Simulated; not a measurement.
Charge is removed step by step from the 4p3/2 level of the technetium ion Tc+, starting from [Ar] 3d10 4s2 4p(1/2: 2, 3/2: 4) 4d5 5s1. All-electron calculation, Dirac Kohn-Sham, PBE, spin-unpolarised, spherical densities, finite nucleus; open shells fill j = l - 1/2 first; Fermi nuclear charge, rms radius 4.4112 fm. Program: a radial shooting solver on a logarithmic mesh with Libxc functionals. At the starting occupation the eigenvalue is -51.865 eV. Estimate the energy to remove one whole electron from this level, the eigenvalue at the end, and how far E(n) bends from a straight line.

Answer. Delta-SCF 58.775 eV; final eigenvalue -65.975 eV; the deviation from the straight line is -1.766 eV at 0.5 electron removed, the largest on the grid computed. Slater's transition state (half an electron removed) gives 58.702 eV. Integrating minus the eigenvalue over the occupation (Janak's theorem) gives 58.775 eV. The mean slope of the eigenvalue, de/dn, is 14.1 eV per electron.

Cost: 5 timed runs behind this took 0.15 to 0.16 s of wall time each (median 0.16 s), on one thread (processor not recorded).
